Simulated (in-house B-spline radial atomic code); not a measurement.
Ionisation energies along the 6-electron series, configuration 1s2 2s2 2p1/2(2), as differences of self-consistent energies. Dirac energy differences include first-order Breit, QED and recoil terms. NIST's values go from ground level to ground level; the uncertainty of those that are theory runs from under 0.1 % in few-electron ions to several per cent in heavy many-electron ones. Computed with an all-electron radial atomic-structure program (B-spline basis): Dirac-Hartree-Fock, jj configuration that fills j = l - 1/2 first, finite nuclei.

A number in brackets counts the electrons of a j subshell.

```tsv
ion	configuration after	ionisation energy (eV)	IE/(q+1)² (eV)	-ε less Coulomb ΔSCF (eV)	Breit and QED recoil part (eV)	tabulated value (eV)	computed minus tabulated (eV)
Ta67+	[He] 2s2 2p1/2(1)	17842.5	3.8587	1.6426	-38.958	17840	3
W68+	[He] 2s2 2p1/2(1)	18416.6	3.8682	1.6599	-40.961	18476	-59
Re69+	[He] 2s2 2p1/2(1)	19002.7	3.8781	1.6778	-43.048	19000	3
Os70+	[He] 2s2 2p1/2(1)	19600.9	3.8883	1.6963	-45.223	19600	1
Ir71+	[He] 2s2 2p1/2(1)	20211.6	3.8988	1.7154	-47.491	20210	2
Pt72+	[He] 2s2 2p1/2(1)	20835.0	3.9097	1.7352	-49.854	20840	-5
Au73+	[He] 2s2 2p1/2(1)	21471.4	3.921	1.7557	-52.318	21470	1
Hg74+	[He] 2s2 2p1/2(1)	22120.9	3.9326	1.777	-54.885	22120	1
Tl75+	[He] 2s2 2p1/2(1)	22784.0	3.9446	1.799	-57.561	22780	4
Pb76+	[He] 2s2 2p1/2(1)	23460.8	3.957	1.8219	-60.35	23460	1
Bi77+	[He] 2s2 2p1/2(1)	24151.7	3.9697	1.8456	-63.257	24150	2
Po78+	[He] 2s2 2p1/2(1)	24857.0	3.9829	1.8702	-66.288	24860	-3
```

Time and hardware: 24 timed runs behind this needed 0.08 to 0.14 s of wall time each (median 0.12 s), on one thread (processor not recorded).
